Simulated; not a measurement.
Reactions of AlGaH8Si2 (`[AlH2][SiH2][SiH2][GaH2]`).

Gas-phase electronic energies from the program, PBE0-D4/def2-TZVP geometries. CCSD(T)/CBS is the MP2 limit (def2-TZVPP, def2-QZVPP) plus CCSD(T) − MP2 in def2-TZVPP, frozen cores. This one scheme is used for every species. Functionals use def2-TZVPP. Elements past krypton have def2 core potentials. For Ga, Sn outer-core shells are correlated without core-valence functions, which leaves a few kJ/mol of doubt a bond. Scalar relativity is left out up to krypton. One conformer a species, not always the lowest. Close contacts that the SMILES don't draw, and that count in the energies: H···Al 1.96 Å in `[AlH2][SiH2][CH2][SnH3]`; Cl···Al 2.53 Å in `[AlH2][SiH2][SiH2]Cl`.

```json
{"reaction": "`[AlH2][SiH2][SiH2][GaH2]` + CH₃OH → `CO[SiH2][AlH2]` + `[SiH3][GaH2]`", "CCSD(T)/CBS(def2) (eV)": "?"}
{"reaction": "`[AlH2][SiH2][SiH2][GaH2]` + `C[CH2][SnH3]` → `[AlH2][SiH2][CH2][SnH3]` + `C[SiH2][GaH2]`", "CCSD(T)/CBS(def2) (eV)": "-0.46"}
{"reaction": "`[AlH2][SiH2][SiH2][GaH2]` + `[SiH3]Cl` → `[AlH2][SiH2][SiH2]Cl` + `[SiH3][GaH2]`", "CCSD(T)/CBS(def2) (eV)": "-0.08"}
{"reaction": "`[AlH2][SiH2][SiH2][GaH2]` + `CC(=N)O` → `C/C(O)=[N]\\[AlH2]` + `[SiH3][SiH2][GaH2]`", "CCSD(T)/CBS(def2) (eV)": "-0.77"}
```

Question: Fill in the missing values. (Estimate.)

Answer: The calculation gave: `[AlH2][SiH2][SiH2][GaH2]` + CH₃OH → `CO[SiH2][AlH2]` + `[SiH3][GaH2]`: -0.52 eV.

Largest T1 diagnostic: 0.014, for `[AlH2][SiH2][SiH2][GaH2]`.

Wall-clock times of runs on species here (5 to 13 atoms): PBE0-D4/def2-TZVPP single point (12 runs), 1.1 to 6 s each; PBE0-D4/def2-TZVP vibrational analysis (10 runs), 13 s to 3.9 min each. They ran on 2 to 4 threads of various Arm Neoverse and Intel Xeon processors (where recorded). Some hosts were shared with other jobs. The program was a development build.
